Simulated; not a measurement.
Consider the formal exchange of groups at the Se–C bond: `BC/N=C/[SeH]` + `C1=NCO1` → `[SeH]C1=NCO1` + `BCN=C`.

Program: an electronic-structure code. Geometries: PBE0-D4/def2-TZVP. ΔE: electronic, gas phase. CCSD(T)/CBS adds triple-zeta CCSD(T) − MP2 to the extrapolated MP2 energy (def2 sets, frozen cores). DFT in def2-TZVPP. B3LYP here is the variant with VWN-RPA as its local correlation; programs differ in this. For Se outer-core shells are correlated without core-valence functions, which leaves a few kJ/mol of doubt a bond. Scalar relativity is left out up to krypton. One conformer a species, not always the lowest.

| level | ΔE (eV) |
| --- | --- |
| r2SCAN-D4 | 0.07 |
| B2PLYP | 0.07 |
| B3LYP | 0.08 |
| HF/CBS(def2) | 0.06 |

Q: What does CCSD(T)/CBS give? (An estimate is asked.)

A: The calculation gave: +0.06 eV. The listed levels differ from it by 0.01, 0.01, 0.02, 0.00 eV.

Largest T1 diagnostic among the species: 0.015.

CCSD(T)/CBS has its own doubt, a few kJ/mol and more with outer-core shells, so smaller differences from it don't rank the levels.

Wall-clock times of runs on species here (7 to 11 atoms): PBE0-D4/def2-TZVPP single point (4 runs), 1.8 to 3.7 s each; CCSD(T)/def2-TZVPP single point (4 runs), 31 s to 4.5 min each. They ran on 2 to 4 threads of Arm Neoverse V1. The hosts were shared, so the times are rough. The program was a development build.
